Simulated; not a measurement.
A nudged elastic band was laid between two geometries of ClH₅OSi₂ (9 atoms, charge 0, multiplicity 1).

Theory: RKS r2SCAN-D4/def2-SVP.

| Item | Value |
| --- | --- |
| movable images | 7 |
| climbing image | yes |
| spring | 5.0 eV/Å² |
| optimiser | quadratic models (default) |
| start path | through a guess of the saddle point |
| force threshold | 0.05 eV/Å |
| iteration limit | 60 |
| end points | relaxed |

Image 0:

```xyz
9
Properties=species:S:1:pos:R:3
Si 0.407 1.534 0.265
O -0.398 0.176 -0.266
Si -0.557 -1.454 -0.359
Cl 1.123 -2.369 0.435
H 0.680 2.414 -0.905
H 1.690 1.147 0.918
H -0.455 2.259 1.241
H -1.732 -1.894 0.435
H -0.670 -1.859 -1.782
```

Image 8:

```xyz
9
Properties=species:S:1:pos:R:3
Si 0.276 1.379 0.293
O -0.347 -0.004 -0.544
Si -0.739 -1.607 0.647
Cl 1.088 -2.519 -0.087
H 0.738 2.299 -0.781
H 1.399 0.971 1.173
H -0.870 1.933 1.047
H 0.172 -0.332 -1.302
H -1.629 -2.166 -0.462
```

Q: Which bonds break or form, and what moves?

A: Bonds broken: Si3–H8. Bonds formed: O2–H8.

Q: What energy profile does the band end with?

A: It converged. The highest image is number 3 of 0 to 8, 77.0 kcal/mol above the first end and 20.0 kcal/mol above the last; the last end lies 56.9 kcal/mol above the first. The profile has 2 maxima (images 3, 6) with wells between them (image 5): this band takes more than one step, which may be the mechanism or a detour left from its start path. Neighbouring images differ by up to 3.3 eV, so the band resolves the path poorly. A vibrational analysis at the climbing image gives one clearly imaginary mode, 1370i cm⁻¹: a first-order saddle point. The orbitals stay closed-shell, which can raise the energy where a bond breaks towards radicals; this wasn't checked here.

```
image  path coordinate (Å)  energy (kcal/mol)  Si3–H8 (Å)  O2–H8 (Å)
    0                 0.00                0.0        1.48       2.56
    1                 1.46                0.7        1.49       2.57
    2                 2.92                1.0        1.48       2.53
    3                 4.38               77.0        1.66       1.23
    4                 6.02               57.1        2.55       0.97
    5                 7.66               56.8        2.57       0.97
    6                 9.30               58.1        2.59       0.97
    7                10.94               57.8        2.53       0.97
    8                12.58               56.9        2.50       0.98
```

Q: What is the geometry of the highest image?

A: 
```xyz
9
Properties=species:S:1:pos:R:3:forces:R:3
Si 0.363 1.376 0.248 0.00 0.00 0.00
O 0.068 -0.249 0.677 0.00 0.00 -0.01
Si -0.716 -1.692 -0.270 0.00 0.00 0.00
Cl 0.837 -3.074 -0.475 0.00 0.00 0.00
H 1.076 1.353 -1.059 0.00 0.00 0.00
H 1.184 2.012 1.311 0.00 0.00 0.00
H -0.940 2.087 0.117 0.00 0.00 0.00
H -0.974 -0.769 1.086 0.00 0.00 0.00
H -0.808 -1.091 -1.651 0.00 0.00 0.00
```

Run time: 16 min on 2 threads of AMD EPYC 7R43 64-Core Processor (Zen 3) (shared host), peak memory 0.18 GiB.
